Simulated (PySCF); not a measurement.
This PySCF input asks for the NMR shieldings of SMILES [CH3][Ge@@H]1[C](Cl)=C[C@@H]1Cl, C₄H₆Cl₂Ge; the geometry comes from GFN2-xTB.

```python
import basis_set_exchange as bse
import numpy as np
from pyscf import gto, dft
from pyscf.prop import nmr

atoms = """
C     2.084922   -0.192542    0.416064
Ge    0.512125    0.206802   -0.713152
C    -0.953688    1.288911    0.074447
Cl   -1.220549    2.907292    0.543856
C    -1.830471    0.284667    0.147064
C    -1.148755   -0.928097   -0.399763
Cl   -0.914890   -2.176564    0.854010
H     2.724948    0.681637    0.498458
H     1.741533   -0.477099    1.406992
H     2.657922   -1.012087   -0.008688
H     0.862669    0.539401   -2.160169
H    -2.836827    0.292565    0.535332
H    -1.683327   -1.414401   -1.212178
"""
names = dict.fromkeys(["C", "Ge", "Cl", "H"], "pcSseg-1")
basis = {el: gto.basis.parse(bse.get_basis(n, elements=[el], fmt="nwchem")) for el, n in names.items()}
mol = gto.M(atom=atoms, basis=basis, charge=0, verbose=0)
mf = dft.RKS(mol, xc="PBE0")
mf.grids.level = 2
mf.grids.alignment = dft.numint.BLKSIZE   # the property module wants whole blocks of grid points
mf.conv_tol = 1e-9
mf.kernel()

calc = nmr.RKS(mf)   # GIAO
C = mf.mo_coeff
Co = C[:, mf.mo_occ > 0]
resp = mf.gen_response(singlet=True, hermi=2)
def vind(x):   # induced exchange potential for any number of trial vectors
    d = np.einsum("pi,xij,qj->xpq", C, 2 * x.reshape(-1, C.shape[1], Co.shape[1]), Co, optimize=True)
    return np.einsum("xpq,pi,qj->xij", resp(d - d.transpose(0, 2, 1)), C, Co, optimize=True).ravel()
mo1, _ = nmr.rhf.solve_mo1(calc, with_cphf=vind)
sigma = calc.kernel(mo1)
for i, s in enumerate(sigma):   # ppm
    w = np.linalg.eigvalsh((s + s.T) / 2)
    print("%2d %-2s iso %8.1f  s11 %8.1f  s22 %8.1f  s33 %8.1f" % (i, mol.atom_pure_symbol(i), w.mean(), *w))
```

Question: What are the results?

Answer: 
```
 0 C  iso    187.7  s11    182.2  s22    186.7  s33    194.2
 1 Ge iso   1333.1  s11   1198.8  s22   1390.2  s33   1410.4
 2 C  iso     27.7  s11    -68.3  s22     37.7  s33    113.6
 3 Cl iso    695.4  s11    470.1  s22    679.1  s33    936.9
 4 C  iso     30.7  s11    -76.0  s22     53.4  s33    114.5
 5 C  iso    131.0  s11    104.8  s22    131.5  s33    156.9
 6 Cl iso    818.3  s11    624.3  s22    766.9  s33   1063.8
 7 H  iso     31.0  s11     25.8  s22     27.8  s33     39.3
 8 H  iso     30.4  s11     25.0  s22     29.4  s33     36.8
 9 H  iso     31.1  s11     26.2  s22     27.5  s33     39.5
10 H  iso     25.9  s11     20.1  s22     20.7  s33     36.9
11 H  iso     25.1  s11     22.5  s22     25.2  s33     27.7
12 H  iso     27.1  s11     21.3  s22     27.2  s33     32.8
```

These numbers come from an equivalent density-fitted implementation of the same equations, which agrees with the script to about 0.01 ppm for H and up to a few tenths of a ppm for heavy atoms, so last digits may differ.

Relativistic effects, spin–orbit coupling among them, are left out; they matter for Ge and for the light atoms bonded to it.

Size and cost of the density-fitted run: 187 basis functions, 59 s wall time on 1 thread of an Arm Neoverse N1, shared host; peak memory 0.98 GiB.
